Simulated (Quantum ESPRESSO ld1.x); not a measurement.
Values are calculated unless marked as measured or tabulated.
Question: The table gives one normalised radial function P(r) = r R(r) (large component) of Md16+ in [Hg] 5f5 (r in bohr). Code: ld1.x of Quantum ESPRESSO 7.5. Model: Dirac Kohn-Sham, relativistic LDA (MacDonald-Vosko exchange, VWN5 correlation), spin-unpolarised, spherical densities, point nucleus; open shells fill j = l - 1/2 first.

r	P
0.001999	0.0002
0.002309	0.0003
0.002645	0.0004
0.003055	0.0006
0.0035	0.0009
0.004009	0.0013
0.00463	0.0019
0.005305	0.0028
0.006127	0.0042
0.007019	0.0060
0.008106	0.0088
0.009287	0.0126
0.01064	0.0179
0.01229	0.0258
0.01408	0.0362
0.01626	0.0512
0.01863	0.0704
0.02151	0.0973
0.02465	0.1304
0.02824	0.1722
0.03261	0.2266
0.03736	0.2876
0.04315	0.3605
0.04943	0.4332
0.05709	0.5064
0.06541	0.5613
0.07494	0.5886
0.08654	0.5706
0.09915	0.4939
0.1145	0.3390
0.1312	0.1247
0.1515	-0.1549
0.1736	-0.4313
0.1989	-0.6674
0.2297	-0.8096
0.2631	-0.7905
0.3039	-0.5812
0.3482	-0.2207
0.4021	0.2698
0.4606	0.7444
0.5278	1.1336
0.6095	1.3712
0.6983	1.3996
0.8064	1.2461
0.9239	0.9895
1.067	0.6818
1.222	0.4218
1.401	0.2274
1.617	0.0999
1.853	0.0384
2.14	0.0112
2.452	0.0028
2.832	0.0005
3.244	0.0001

Which n and l does it have? It may be an empty orbital.

Answer: n = 5, l = 2: the number of nodes gives n - l - 1 = 2, the rise at small r points to l (this Dirac orbital starts as r^gamma with gamma = sqrt((l + 1)^2 - (Z/c)^2) = 2.91; the j = 5/2 orbital of l + 1 starts with the same power, but with a smaller coefficient, and then steepens), and the extent must fit the shell. The curve is that of 5d5/2; the two j differ most near the nucleus, where j = l - 1/2 has the larger amplitude, and in heavy atoms j = l - 1/2 is also the more compact. 5d5/2: eigenvalue -441.98 eV, 2 radial nodes at r = 0.140, 0.372 bohr, <r> = 0.708 bohr, 90 % of the charge inside 1.02 bohr.

Timing: the run behind this took 0.97 s (wall time) on one thread of Intel Xeon at 2.6 GHz. The host was shared with other jobs, which can slow a run.
